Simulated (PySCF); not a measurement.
C5H7BrGaN.
Numbering: `[GaH3-:1][n+:2]1[cH:3][cH:4][c:5]([Br:6])[cH:7][cH:8]1` (hydrogens: H9, H10, H11 on Ga1; H12 on C3; H13 on C4; H14 on C7; H15 on C8)

Computed with PySCF at PBE0/pcSseg-1 and B3LYP/def2-SVPD, non-relativistic, on one gas-phase PBE0-D3(BJ)/def2-SVP geometry that isn't relaxed in the solvent. The solvent is an IEF-PCM continuum (Bondi radii, 1.10 Å for H, scaled by 1.2). Only the electrostatic response of the medium enters. Spin–orbit coupling is left out although an atom past zinc is present.

Gas phase at PBE0/pcSseg-1: HOMO -7.36 eV, LUMO -2.28 eV, dipole 5.61 D.

**Question.** What does the continuum do to the energy, the frontier levels and the dipole at PBE0/pcSseg-1 in chloroform and tetrahydrofuran?

**Answer.** 
| solvent | ε | E(solvent) − E(gas) (kcal/mol) | polarisation term (kcal/mol) | distortion of the solute (kcal/mol) | HOMO (eV) | LUMO (eV) | dipole (D) |
| --- | --- | --- | --- | --- | --- | --- | --- |
| chloroform | 4.711 | -6.17 | -6.85 | 0.68 | -7.73 | -1.92 | 6.45 |
| tetrahydrofuran | 7.426 | -7.02 | -7.89 | 0.87 | -7.77 | -1.88 | 6.56 |

Polarisation term: ½ Σ q·V over the induced surface charges. Distortion: the rise of the solute's own energy as its density leaves the gas-phase optimum. From chloroform to tetrahydrofuran the lowering changes by a factor 1.14, Onsager's factor (ε − 1)/(2ε + 1) by 1.14 and ε itself by 1.6.

**Question.** Which radius a makes the point-dipole formula ΔE = −[(ε − 1)/(2ε + 1)]·μ²/a³ give the value in tetrahydrofuran, with the gas-phase dipole?

**Answer.** μ = 2.209 au and |ΔE| = 0.01118 Eh give a = 2.97 Å; the farthest nucleus lies 4.04 Å from the centroid of the nuclei, so such a sphere wouldn't even hold the nuclei. The formula assumes a rigid point dipole at the centre of a sphere.

**Question.** Which Hirshfeld charges (PBE0/pcSseg-1) respond most in chloroform (means over atoms taken as equivalent)?

**Answer.** 
```tsv
atoms	environment	gas (e)	solvent (e)	change
H9/H10/H11	hydrogen on gallium	-0.170	-0.181	-0.011
H13/H14	aromatic hydrogen	+0.066	+0.075	+0.009
N2	nitrogen bonded to 2 C and Ga	-0.059	-0.066	-0.007
C4/C7	aromatic CH carbon	-0.047	-0.041	+0.006
H12/H15	aromatic hydrogen	+0.073	+0.078	+0.005
Br6	aryl bromine	+0.036	+0.032	-0.004
C5	aromatic C–Br carbon	+0.023	+0.025	+0.002
C3/C8	aromatic CH next to a ring nitrogen	+0.056	+0.057	+0.001
```

**Question.** Which Mayer bond orders change most in chloroform?

**Answer.** 
```
   bond  length (Å)    gas  solvent  change
 Ga1–N2       2.129  0.223    0.261  +0.038
Ga1–H10       1.584  0.940    0.922  -0.018
  C8–N2       1.336  1.332    1.315  -0.017
  N2–C3       1.335  1.332    1.316  -0.016
  C3–C4       1.389  1.423    1.433  +0.010
  C7–C8       1.389  1.424    1.434  +0.010
 Ga1–H9       1.584  0.921    0.912  -0.009
Ga1–H11       1.585  0.921    0.912  -0.009
```

Gas phase at B3LYP/def2-SVPD: HOMO -7.09 eV, LUMO -2.46 eV, dipole 5.51 D.

**Question.** What does the continuum do to the energy, the frontier levels and the dipole at B3LYP/def2-SVPD in chloroform?

**Answer.** 
```tsv
solvent	ε	E(solvent) − E(gas) (kcal/mol)	polarisation term (kcal/mol)	distortion of the solute (kcal/mol)	HOMO (eV)	LUMO (eV)	dipole (D)
chloroform	4.711	-6.05	-6.81	0.76	-7.45	-2.09	6.42
```

**Question.** How does the static polarisability (B3LYP/def2-SVPD, frozen core, with the continuum's full static response) change?

**Answer.** 
| medium | isotropic (au) | principal values (au) | ⟨r²⟩ of the electrons (bohr²) |
| --- | --- | --- | --- |
| gas | 124.5 | 84.8, 116.3, 172.5 | 3373.7 |
| chloroform | 157.7 | 108.6, 154.5, 210.1 | 3376.3 |

The isotropic value in chloroform is 1.27 times the gas-phase one; no cavity-field correction is applied. ⟨r²⟩ is taken about the centre of nuclear charge.

The run took 42 s wall on one thread of an Arm Neoverse V1, no GPU, on a shared host, and the process peaked at 1.3 GiB of memory. This is the whole shielding run at PBE0/pcSseg-1 in tetrahydrofuran, SCF included.
